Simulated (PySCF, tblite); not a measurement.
Isomers of C7H9NOSi, one GFN2-xTB conformer each. Single-point energies are computed at PBE0/pcSseg-1 (PySCF, gas phase, no added dispersion term), electronic only.

Question: Rank them by PBE0/pcSseg-1 energy, lowest first (kcal/mol).
A. `[CH:1]#[C:2][C@@H:3]1[SiH2:4][CH2:5][CH2:6][O:7][C@@H:8]1[C:9]#[N:10]` with C2–C3–Si4–C5 -167°, C3–Si4–C5–C6 44°, Si4–C5–C6–O7 -57°, C5–C6–O7–C8 71°
B. `[CH2:1]=[C:2]([C:3]#[N:4])[Si@H:5]1[CH2:6][CH:7]=[C:8]([CH3:9])[O:10]1` with C1–C2–Si5–C6 -91°
C. `[CH3:1][C@H:2]1[SiH2:3][CH:4]=[C:5]1[C:6]#[C:7][C:8]([NH2:9])=[O:10]` with C7–C8–N9–H 0° and 180°

Answer: B (0.0), C (48.2), A (59.1).

As drawn, the lowest has an Si–O bond and a C=C bond outside aromatic rings, which the highest lacks; the highest has a C≡C bond, which the lowest lacks. GFN2-xTB itself gives, in the same order: 0.0, 44.2, 46.4. Both levels put the same isomer lowest; measured from each level's own lowest isomer, the values differ by up to 12.7 kcal/mol (C#C[C@@H]1[SiH2]CCO[C@@H]1C#N: 46.4 against 59.1).

Q: Which frontier levels, dipoles and rotational constants go with these structures?

A: 
```json
{"SMILES": "C=C(C#N)[Si@H]1CC=C(C)O1", "HOMO (eV, PBE0/pcSseg-1)": "-6.67", "LUMO (eV)": "-1.86", "dipole (D)": "4.11", "A, B, C (MHz)": "2737, 668.7, 593.6"}
{"SMILES": "C[C@H]1[SiH2]C=C1C#CC(N)=O", "HOMO (eV, PBE0/pcSseg-1)": "-7.35", "LUMO (eV)": "-1.91", "dipole (D)": "3.75", "A, B, C (MHz)": "3002, 461.2, 410.2"}
{"SMILES": "C#C[C@@H]1[SiH2]CCO[C@@H]1C#N", "HOMO (eV, PBE0/pcSseg-1)": "-7.65", "LUMO (eV)": "0.02", "dipole (D)": "3.22", "A, B, C (MHz)": "1598, 1085, 834.3"}
```

Q: What happens when harmonic zero-point energies from GFN2-xTB frequencies are added?

A: 
```tsv
SMILES	ZPE (kcal/mol)	electronic (kcal/mol)	with ZPE (kcal/mol)
C=C(C#N)[Si@H]1CC=C(C)O1	87.6	0.0	0.0
C[C@H]1[SiH2]C=C1C#CC(N)=O	85.5	48.2	46.2
C#C[C@@H]1[SiH2]CCO[C@@H]1C#N	86.2	59.1	57.8
```

The zero-point energies span 2.1 kcal/mol. The order is unchanged.

Wall times with 19 atoms in the input: PBE0/pcSseg-1 NMR shielding in PySCF (3 runs), 54 to 75 s each. They ran on one thread of Arm Neoverse N1 or Arm Neoverse V1. Each time covers all that its run computed. The hosts were shared with other jobs, which can slow a run.
